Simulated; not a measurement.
Effect of the nuclear size on the radon ion Rn3+, [Hg] 6p3. Method: Dirac Kohn-Sham, BLYP, spin-unpolarised, spherical densities, finite nucleus; open shells are shared between the two j in proportion to 2j + 1; Fermi nuclear charge, rms radius 5.6915 fm; computed with a radial shooting solver on a logarithmic mesh with Libxc functionals. The rms radius is varied about that value; shifts are against it.

| rms radius (fm) | total energy shift (eV) | density at nucleus (e/bohr^3) | 1s1/2 shift (meV) | 2s1/2 shift (meV) | 5p1/2 shift (meV) | 6s1/2 shift (meV) | 6p1/2 shift (meV) | 6p3/2 shift (meV) | 7s1/2 (empty) shift (meV) |
|---|---|---|---|---|---|---|---|---|---|
| 4.8776 | -53.9 | 4.053e+06 | -21200 | -3360 | 0.094 | -7.51 | 0.444 | 0.923 | -1.73 |
| 5.4411 | -17.1 | 3.844e+06 | -6720 | -1060 | 0.028 | -2.37 | 0.140 | 0.292 | -0.545 |
| 5.6915 | 0 | 3.761e+06 | 0.000 | 0.000 | 0.000 | 0.000 | 0.000 | 0.000 | 0.000 |
| 6.1924 | 35.3 | 3.611e+06 | 13900 | 2200 | -0.053 | 4.91 | -0.289 | -0.604 | 1.13 |
| 6.4655 | 55.2 | 3.536e+06 | 21700 | 3440 | -0.080 | 7.67 | -0.452 | -0.944 | 1.76 |

Slopes of the eigenvalues against <r^2> in GHz/fm^2, as finite differences over the two radii next to the reference (eigenvalue slopes, not the field-shift constants of lines): 1s1/2 571000, 2s1/2 90200, 5p1/2 -2.25, 6s1/2 201, 6p1/2 -11.9, 6p3/2 -24.8, 7s1/2 (empty) 46.3.

Run times: 5 timed runs behind this took 0.17 s of wall time each, on one thread of Arm Neoverse V2. The hosts were shared with other jobs.
